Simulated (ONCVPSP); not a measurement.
# How hard is this americium ONCV potential?

```
Element                 : americium
Generator               : ONCVPSP 4.0.1
Type                    : optimised norm-conserving Vanderbilt (ONCV)
Functional              : Wu-Cohen
Relativity              : scalar-relativistic
Frozen core             : [Xe] 4f14 5d10
Valence charge          : 17
Reference configuration : 5f7 6s2 6p6 7s1.75 (charge +0.25)
Partial waves           : 6s+7s: rc 2.65 bohr, ncon 4, nbas 8, qcut 5.1 1/bohr, 2 projectors; 6p: rc 2.75 bohr, ncon 4, nbas 8, qcut 4.2 1/bohr, 2 projectors, debl 2.3 Ha; d scattering state at 0.02 Ha: rc 2.75 bohr, ncon 4, nbas 9, qcut 3.9 1/bohr, 2 projectors, debl 3.6 Ha; 5f: rc 1.20 bohr, ncon 4, nbas 7, qcut 8.9 1/bohr, 2 projectors, debl 1.5 Ha
Local potential         : polynomial inside 1.10 bohr (lpopt 5, dvloc0 3 Ha)
Core correction         : polynomial model core, fcfact 0.15
```

In the d channel the program set the typed energies aside and used 0.050, 3.650 Ha.

Problem. For each optimised wave give the share of its norm inside rc, the residual kinetic energy above qcut (Ha) and the cutoffs (Ha) for errors of 10, 1, 0.1 and 0.01 mHa per electron.

Solution.

```
         wave  norm inside rc  residual KE  10 mHa  1 mHa  0.1 mHa  0.01 mHa
           6s           0.989      1.7e-07     2.8    7.1      9.2      10.8
           7s           0.149      9.9e-07     2.5    7.3      9.8      11.4
           6p           0.938      7.3e-07     4.2    5.5      6.5       7.4
p projector 2           0.267      9.5e-05     4.3    5.2      7.8      33.1
d projector 1           0.087      1.8e-06     2.7    4.4      5.7       6.9
d projector 2           0.198      1.2e-03     6.9    8.2     22.5      50.7
           5f           0.503      2.9e-02    61.7  128.8    148.1     203.6
f projector 2           0.116      1.3e-02    40.8   69.0    165.1     195.8
```

The occupied waves need 129 Ha and 148 Ha for 1 and 0.1 mHa. Note: ghosts flagged at negative energy: s at -167.5 eV, p at -6.2 eV; GHOST(+) flagged for d at 121.7 eV. A true bound ghost makes a file unfit for plane-wave use.

The ONCVPSP run behind this took 7 s on one thread (processor not recorded). Command: `oncvpsp.x < Am.dat > Am.out`.
